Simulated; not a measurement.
Initial-state core-level shifts of the radium ion Ra+ when its valence configuration changes from [Rn] 7s1. Calculated with a radial shooting solver on a logarithmic mesh with Libxc functionals: scalar-relativistic Kohn-Sham, r2SCAN, spin-polarised, spherical densities, finite nucleus; open shells are filled with parallel spins first (spin-orbit coupling, left out, can overturn this in heavy ions); meta-GGA in the generalised Kohn-Sham scheme; Fermi nuclear charge, rms radius 5.7211 fm. Shifts are changes of the shell-averaged eigenvalues in eV (positive: less bound); the change of the density at the nucleus, which sets a Mossbauer isomer shift, is in e/bohr^3, on a base of 4.846e+06.

valence,2p,3d,4d,5d,density at nucleus
6d0.5 7s0.5,+0.536,+0.536,+0.533,+0.536,-57.7
7s0.5 7p0.5,-0.682,-0.684,-0.684,-0.675,-57.4
5f1,+0.183,+0.258,+0.268,+0.254,-118.9
5f0.5 7s0.5,+0.248,+0.289,+0.295,+0.285,-62.4
7p1,-1.330,-1.333,-1.332,-1.315,-104.5
5f0.5 7p0.5,-0.187,-0.142,-0.135,-0.144,-114.8
6d1,+1.084,+1.084,+1.078,+1.085,-113.9

Time and hardware: 8 timed runs behind this took 0.26 to 0.4 s of wall time each (median 0.3 s), on one thread (processor not recorded).
